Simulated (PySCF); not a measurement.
# Ag(CO)(SMe): computed shieldings and shifts

Ag(CO)(SMe), C2H3AgOS, point group C1.

Bonds: Ag1-C2 2.017 Å, Ag1-S4 2.300 Å, C2-O3 1.128 Å, S4-C5 1.826 Å. C5 carries H6, H7, H8.

GIAO calculations in PySCF 2.14.0 with density-fitted response routines on the PBE0-D3(BJ)/def2-SVP structure: isolated species, scalar relativity only through the core potential, equivalent atoms averaged; basis pcSseg-1 (def2-TZVP on Ag).

Problem. Give the isotropic shieldings (ppm) with B3LYP, PBE0.

Solution. 
```csv
atoms,environment,B3LYP,PBE0
S4,"sulfur bonded to C, Ag",539,598
O3,oxygen bonded to C,-59.2,-57.5
C2,"carbon bonded to Ag, O",7.7,11.0
C5,"carbon bonded to S, 3 H",164.3,170.6
H6/H7/H8,hydrogen on a carbon bonded to S,29.15,29.10
HOMO–LUMO gap (eV),–,2.94,3.33
```

Problem. And the chemical shifts, against references computed in the same way?

Solution. 
| atoms | nucleus, reference | B3LYP | PBE0 |
| --- | --- | --- | --- |
| S4 | ³³S, CS2 | -54 | -103 |
| O3 | ¹⁷O, H2O | 393.2 | 392.1 |
| C2 | ¹³C, TMS | 171.5 | 173.4 |
| C5 | ¹³C, TMS | 14.9 | 13.8 |
| H6/H7/H8 | ¹H, TMS | 2.24 | 2.17 |

Problem. Which part of the shielding of S4 depends on the functional?

Solution. Diamagnetic: B3LYP 1056, PBE0 1055 ppm; paramagnetic: B3LYP -516, PBE0 -457 ppm. The diamagnetic part, set mainly by inner electrons, hardly moves; the paramagnetic part goes with low-lying magnetically allowed excitations and carries the spread.

Ag is described by an effective core potential, so it has no shielding of its own here; spin–orbit effects on the atoms bonded to it, which can be large, are absent, and the values of these neighbours are rough. Unscaled 17O shifts of doubly bonded oxygen tend to come out too high, by tens of ppm or more. Experimental scales use liquid or dissolved standards, which lie at an offset from isolated H2O (liquid H2O: subtract about 36 ppm).

Wall times with 8 atoms in the input: B3LYP/pcSseg-1 Ag:def2-TZVP NMR shielding, 19 s; PBE0/pcSseg-1 Ag:def2-TZVP NMR shielding, 19 s. They ran on one thread (processor not recorded). This isn't a like-for-like benchmark.
